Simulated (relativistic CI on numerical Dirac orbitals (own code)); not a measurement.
# Energy levels of Th XXX

Method of calculation: Dirac-Coulomb-Breit CI, separate exchange-only KLI orbitals for each configuration, QED by a radiative potential, unscaled Slater integrals (own radial code, finite nucleus).

Configurations in the expansion (outside the closed core [Kr]): 4d¹⁰4f¹⁴5s, 4d¹⁰4f¹⁴5p, 4d¹⁰4f¹³5s², 4d¹⁰4f¹⁴5d, 4d¹⁰4f¹⁴5f, 4d¹⁰4f¹³5s5p, 4d¹⁰4f¹⁴5g, 4d¹⁰4f¹³5s5d, 4d¹⁰4f¹⁴6s, 4d¹⁰4f¹⁴6p, 4d⁹4f¹⁴5s², 4d¹⁰4f¹³5s5f, 4d¹⁰4f¹⁴6d, 4d¹⁰4f¹³5s6s, 4d¹⁰4f¹³5s6p, 4d⁹4f¹⁴5s5p, 4d¹⁰4f¹⁴6f, 4d¹⁰4f¹⁴7s. Double excitations out of closed p, d and f shells are left out; levels of such configurations are missing from the list, as are those of other unlisted configurations, and high levels can miss mixing partners.

The lowest level is 4d¹⁰4f¹⁴5s ²S1/2, with 100 % of that term; Hund's rules for 4d¹⁰4f¹⁴5s give ²S with J = 1/2, in agreement.

```tsv
No.	Configuration	Term	J	E (cm⁻¹)	%	Next component (%)	Landé g
1	4d¹⁰4f¹⁴5s	²S	1/2	0	100		1.999
2	4d¹⁰4f¹⁴5p	²P°	1/2	517095	100		0.662
3	4d¹⁰4f¹³5s²	²F°	7/2	1019165	100		1.138
4	4d¹⁰4f¹⁴5p	²P°	3/2	1022553	100		1.332
5	4d¹⁰4f¹³5s²	²F°	5/2	1098005	100		0.852
6	4d¹⁰4f¹³5s5p	⁴D	7/2	1468561	34	26 ⁴F	1.192
7	4d¹⁰4f¹³5s5p	²G	7/2	1507084	34	29 ⁴D	1.112
8	4d¹⁰4f¹³5s5p	⁴G	9/2	1508727	37	37 ²G	1.188
9	4d¹⁰4f¹³5s5p	²D	5/2	1511275	32	23 ²F	1.086
10	4d¹⁰4f¹³5s5p	⁴G	5/2	1549396	56	18 ²F	0.763
11	4d¹⁰4f¹³5s5p	²G	7/2	1589509	41	32 ⁴G	0.990
12	4d¹⁰4f¹³5s5p	²D	5/2	1589948	32	22 ²F	1.002
13	4d¹⁰4f¹³5s5p	⁴F	3/2	1593904	48	37 ²D	0.658
14	4d¹⁰4f¹⁴5d	²D	3/2	1832191	100		0.797
15	4d¹⁰4f¹⁴5d	²D	5/2	1925653	99		1.198
16	4d¹⁰4f¹³5s5p	⁴G	11/2	1975427	100		1.269
17	4d¹⁰4f¹³5s5p	²D	3/2	1986814	69	30 ⁴D	0.906
18	4d¹⁰4f¹³5s5p	⁴D	5/2	1990792	40	30 ²F	1.150
19	4d¹⁰4f¹³5s5p	²F	7/2	1996985	33	32 ⁴F	1.222
20	4d¹⁰4f¹³5s5p	⁴F	9/2	1997764	58	25 ²G	1.247
21	4d¹⁰4f¹³5s5p	⁴D	1/2	2044551	100		-0.010
22	4d¹⁰4f¹³5s5p	⁴D	3/2	2059089	54	28 ⁴F	0.898
23	4d¹⁰4f¹³5s5p	²G	9/2	2063209	54	46 ⁴G	1.135
24	4d¹⁰4f¹³5s5p	²D	5/2	2068354	46	29 ²F	1.085
25	4d¹⁰4f¹³5s5p	⁴F	7/2	2077046	33	29 ²F	1.105
26	4d¹⁰4f¹³5s5p	⁴F	5/2	2077229	49	40 ²D	1.091
27	4d¹⁰4f¹³5s5p	²G	9/2	2077695	85	15 ⁴F	1.141
28	4d¹⁰4f¹³5s5p	²F	7/2	2093875	72	17 ²G	1.116
29	4d¹⁰4f¹³5s5p	²D	3/2	2146369	76	22 ⁴F	0.713
30	4d¹⁰4f¹³5s5p	²G	7/2	2156579	72	16 ²F	0.947
```

Energies count from the lowest computed level; ° marks odd parity.

The mean weight of the leading LS term, summed over parents, in these 30 levels is 65 %, and that of the leading jj configuration (from the same eigenvectors) 96 %, so jj coupling describes them better and the LS labels are nominal.

At this charge energies of transitions that change n are usually good to better than 1 %, and those within a shell (Δn = 0) to a few per cent.

LS names give the leading component of a level, which can be under half, so a name can repeat, a term be missing and a line seem to break the LS rules.

The run behind this took 0.99 s (wall time) on one thread of Intel Xeon 6975P-C (Granite Rapids). The host was shared, so the time is rough.
